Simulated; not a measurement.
Effect of the nuclear size on the thorium ion Th2+, [Rn] 5f1 6d1. Calculated with a radial shooting solver on a logarithmic mesh with Libxc functionals: Dirac Kohn-Sham, exchange-only LDA, spin-unpolarised, spherical densities, finite nucleus; open shells are shared between the two j in proportion to 2j + 1; Fermi nuclear charge, rms radius 5.7848 fm. The rms radius is varied about that value; shifts are against it.

rms radius (fm)  total energy shift (eV)  density at nucleus (e/bohr^3)  1s1/2 shift (meV)  2s1/2 shift (meV)  6s1/2 shift (meV)  6p1/2 shift (meV)  7s1/2 (empty) shift (meV)  5f7/2 shift (meV)  7p1/2 (empty) shift (meV)
4.7493                             -99.5                      5.774e+06             -38800              -6400              -18.9             -0.240                      -3.21               1.61                     -0.181
5.5361                             -24.7                      5.318e+06              -9640              -1590              -4.69             -0.061                     -0.798              0.399                     -0.045
5.7848                                 0                      5.194e+06              0.000              0.000              0.000              0.000                      0.000              0.000                      0.000
6.0567                              27.6                      5.067e+06              10800               1770               5.24              0.068                      0.890             -0.446                      0.051
6.6814                              93.2                      4.806e+06              36300               5990               17.7              0.233                       3.01              -1.51                      0.171

Slopes of the eigenvalues against <r^2> in GHz/fm^2, as finite differences over the two radii next to the reference (eigenvalue slopes, not the field-shift constants of lines): 1s1/2 817000, 2s1/2 135000, 6s1/2 398, 6p1/2 5.16, 7s1/2 (empty) 67.6, 5f7/2 -33.9, 7p1/2 (empty) 3.84.

Time and hardware: 5 timed runs behind this took 0.32 to 0.33 s of wall time each (median 0.32 s), on one thread (processor not recorded).
